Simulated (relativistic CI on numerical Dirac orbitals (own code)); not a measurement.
Radial Dirac CI calculation of Fm IV.

Command:

```sh
python run_levels.py task.json out
```

Input:

```
atom Fm  Z=100  charge=3  electrons=97
nucleus A=257  rms_radius_fm=5.8852
hamiltonian dirac-coulomb  breit=on  qed=on  c_scale=1
orbitals kli  potential=per-configuration
slater_scale 1
correlation none
mixing on
grid step=0.0125 r_max=80.9
scf mixing=0.9 start=green max_iterations=150 tolerance=2e-08 node_fill=0.05
configurations
  [Rn] 5f11
  [Rn] 5f10 7s
end
```

Output:

```
SCF 1: [Rn] 5f11
 iter      energy (Ha)   residual   last orbital (Ha)
    1    -34785.425048   3.62e+00     -4.12509
    2    -34764.188755   5.87e+00     -1.37555
    3    -34860.799207   7.51e-01     -3.27746
    4    -34861.554796   5.55e-01     -2.72728
    5    -34862.101105   1.61e-01     -2.31627
    6    -34862.101530   1.59e-01     -2.31283
    7    -34862.119155   1.48e-02     -2.12415
    8    -34862.119247   1.25e-02     -2.11940
    9    -34862.119571   2.68e-03     -2.10018
   10    -34862.119434   7.36e-04     -2.09739
   11    -34862.119398   2.10e-05     -2.09627
   12    -34862.119394   4.85e-07     -2.09626
   13    -34862.119394   1.49e-08     -2.09626
SCF 2: [Rn] 5f10 7s
 iter      energy (Ha)   residual   last orbital (Ha)
    1    -34789.722345   3.52e+00     -1.76801
    2    -34772.339176   5.49e+00     -0.88338
    3    -34860.521072   7.65e-01     -1.66693
    4    -34861.186712   5.87e-01     -1.38105
    5    -34861.711312   1.85e-01     -1.18083
    6    -34861.656328   2.07e-01     -0.97366
    7    -34861.738621   2.01e-02     -1.08005
    8    -34861.736843   1.11e-03     -1.07041
    9    -34861.736621   5.91e-04     -1.06963
   10    -34861.736687   7.41e-05     -1.06987
   11    -34861.736696   9.66e-07     -1.06991
   12    -34861.736696   9.97e-08     -1.06991
   13    -34861.736696   1.85e-09     -1.06991
orbital energies (Ha): 5p3/2 -10.8926  5d3/2 -6.6990  5d5/2 -6.1811  6s -3.5458  6p1/2 -2.6744  6p3/2 -2.0963  5f5/2 -1.5981  5f7/2 -1.5230
configuration averages (Ha): Dirac-Coulomb, Breit, QED
  5f11                        -34862.119394   51.227161   36.670682
  5f10 7s                     -34861.736696   51.232468   36.673251
levels: no., configuration, term, J, E (cm-1), weight
   1 5f11                   4I*  15/2             0.0  0.92
   2 5f11                   2G*  9/2          11285.6  0.39
   3 5f11                   4I*  13/2         12541.7  0.97
   4 5f11                   2H*  11/2         12867.1  0.52
   5 5f11                   2P*  3/2          17499.2  0.33
   6 5f11                   4I*  9/2          21397.4  0.40
   7 5f11                   4I*  11/2         24183.3  0.49
   8 5f11                   4F*  5/2          25288.9  0.52
   9 5f11                   4F*  7/2          25590.5  0.84
  10 5f11                   4S*  3/2          27368.3  0.44
  11 5f11                   2K*  15/2         29954.1  0.80
  12 5f11                   2G*  7/2          30855.8  0.37
  13 5f11                   4G*  9/2          31080.6  0.49
  14 5f11                   2H*  11/2         33644.0  0.51
lowest total energy -34774.408514 Ha
end: converged
```

Against the reference input this run has: SCF mixing 0.9. The reference run ends at -34774.408514 Ha with Breit and QED terms. The change (SCF mixing 0.9) leaves the energy and the levels as they were.

With so few configurations and no correlation, terms lie too far apart (by 10 to 50 % or more near neutrality), their order can be wrong, and levels of other configurations are missing.
